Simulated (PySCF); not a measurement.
C$_{2}$H$_{7}$BOS (SMILES CSB(C)O), singlet, geometry from GFN2-xTB; B3LYP/6-31G, IEF-PCM(n-hexane) (PySCF).

The PySCF input:
```python
from pyscf import gto, scf, dft, solvent

mol = gto.Mole()
mol.atom = '''
    B     0.228347    0.201119    0.718993
    C     0.296528   -0.334705    2.215258
    H     0.008005   -1.378726    2.294103
    H    -0.369108    0.235995    2.862520
    H     1.299003   -0.235176    2.630425
    O     0.652409    1.422458    0.339861
    H     1.017504    1.988100    1.019672
    S    -0.457653   -0.850683   -0.574927
    C    -0.316030    0.225804   -2.041559
    H    -0.898584    1.126530   -1.880097
    H    -0.705685   -0.334627   -2.884195
    H     0.727321    0.476978   -2.199648
'''
mol.basis = '6-31g'
mol.charge = 0
mol.spin = 0
mol.verbose = 4
mol.build()

mf = dft.RKS(mol)
mf.xc = 'b3lyp'
mf = mf.PCM()
mf.with_solvent.method = 'IEF-PCM'
mf.with_solvent.eps = 1.8819
mf.with_solvent.r_probe = 0.5
mf.kernel()
mf.analyze()
```

Output, abridged:

```
PySCF version 2.14.0

[INPUT] verbose = 4
[INPUT] num. atoms = 12
[INPUT] num. electrons = 48
[INPUT] charge = 0
[INPUT] spin (= nelec alpha-beta = 2S) = 0
[INPUT] symmetry False subgroup None
[INPUT] Mole.unit = angstrom
[INPUT] Symbol           X                Y                Z      unit          X                Y                Z       unit  Magmom
[...]
nuclear repulsion = 215.994032600434
number of shells = 41
number of NR pGTOs = 162
number of NR cGTOs = 63
basis = 6-31g
ecp = {}

******** <class 'pyscf.solvent._attach_solvent.PCMRKS'> ********
method = PCMRKS
initial guess = minao
damping factor = 0
level_shift factor = 0
DIIS = <class 'pyscf.scf.diis.CDIIS'>
diis_start_cycle = 1
diis_space = 8
diis_damp = 0
SCF conv_tol = 1e-09
SCF conv_tol_grad = None
SCF max_cycles = 50
direct_scf = True
direct_scf_tol = 1e-13
XC library pyscf.dft.libxc version 7.1.2
    S. Lehtola, C. Steigemann, M. J. T. Oliveira, and M. A. L. Marques,  SoftwareX 7, 1–5 (2018)
XC functionals = b3lyp
    P. J. Stephens, F. J. Devlin, C. F. Chabalowski, and M. J. Frisch,  J. Phys. Chem. 98, 11623 (1994)
radial grids:
    Treutler-Ahlrichs [JCP 102, 346 (1995); DOI:10.1063/1.469408] (M4) radial grids

becke partition: Becke, JCP 88, 2547 (1988); DOI:10.1063/1.454033
pruning grids: <function nwchem_prune>
grids dens level: 3
symmetrized grids: False
atomic radii adjust function: <function treutler_atomic_radii_adjust>
small_rho_cutoff = 0
******** <class 'pyscf.solvent.pcm.PCM'> (In testing) ********

WARN: PCM is an experimental feature. It is still in testing.
Features and APIs may be changed in the future.

lebedev_order = 29 (302 grids per sphere)
eps = 1.8819
frozen = False
Set gradient conv threshold to 3.16228e-05
Initial guess from minao.
tot grids = 143904
PCM E_diel = -2.5248706883282e-05
Solvent Energy = -2.5248706883282e-05
init E= -579.084110774057
[...]
PCM E_diel = -0.00250199957823443
Solvent Energy = -0.00250199957823443
cycle= 1 E= -578.597341799858  delta_E= 0.487  |g|= 0.716  |ddm|= 3.15
[...]
PCM E_diel = -0.00228253939811991
Solvent Energy = -0.00228253939811991
cycle= 2 E= -578.466385942314  delta_E= 0.131  |g|=  1.1  |ddm|= 1.56
[...]
PCM E_diel = -0.00133505727664266
Solvent Energy = -0.00133505727664266
cycle= 3 E= -578.701516724222  delta_E= -0.235  |g|= 0.135  |ddm|= 1.01
[...]
PCM E_diel = -0.00159327591988757
Solvent Energy = -0.00159327591988757
cycle= 4 E= -578.706101076041  delta_E= -0.00458  |g|= 0.025  |ddm|= 0.172
[...]
PCM E_diel = -0.00160086628901898
Solvent Energy = -0.00160086628901898
cycle= 5 E= -578.706254255472  delta_E= -0.000153  |g|= 0.00573  |ddm|= 0.0263
[...]
PCM E_diel = -0.00158672190624599
Solvent Energy = -0.00158672190624599
cycle= 6 E= -578.706264676182  delta_E= -1.04e-05  |g|= 0.00104  |ddm|= 0.00933
[...]
PCM E_diel = -0.00158730113451517
Solvent Energy = -0.00158730113451517
cycle= 7 E= -578.706264968606  delta_E= -2.92e-07  |g|= 0.000304  |ddm|= 0.0019
[...]
PCM E_diel = -0.00158663713865329
Solvent Energy = -0.00158663713865329
cycle= 8 E= -578.70626499903  delta_E= -3.04e-08  |g|= 5.79e-05  |ddm|= 0.000549
[...]
PCM E_diel = -0.00158680633007037
Solvent Energy = -0.00158680633007037
cycle= 9 E= -578.706265000168  delta_E= -1.14e-09  |g|= 9.54e-06  |ddm|= 9.95e-05
[...]
PCM E_diel = -0.00158682617427056
Solvent Energy = -0.00158682617427056
cycle= 10 E= -578.706265000179  delta_E= -1.16e-11  |g|= 5.49e-06  |ddm|= 1.62e-05
[...]
PCM E_diel = -0.00158680643934413
Solvent Energy = -0.00158680643934413
Extra cycle  E= -578.706265000174  delta_E= 5.34e-12  |g|= 7.38e-06  |ddm|= 1.42e-05
converged SCF energy = -578.706265000174
**** SCF Summaries ****
Total Energy =                        -578.706265000173971
Nuclear Repulsion Energy =             215.994032600433997
One-electron Energy =                -1223.168935034786045
Two-electron Energy =                  428.470224240617483
Two-electron Coulomb Energy =          480.414819923518394
DFT Exchange-Correlation Energy =      -51.944595682900925
HOMO-LUMO gap [eV] =                     7.281665134051623
**** MO energy ****
[...]
 ** Mulliken pop on meta-lowdin orthogonal AOs  **
 ** Mulliken pop  **
 ** Mulliken atomic charges  **
charge of    0B =      0.15321
charge of    1C =     -0.43502
charge of    2H =      0.12417
charge of    3H =      0.12209
charge of    4H =      0.11743
charge of    5O =     -0.45584
charge of    6H =      0.34023
charge of    7S =      0.01889
charge of    8C =     -0.37087
charge of    9H =      0.12823
charge of   10H =      0.12895
charge of   11H =      0.12853
Dipole moment(X, Y, Z, Debye):  1.16332,  2.30322,  1.31804
```
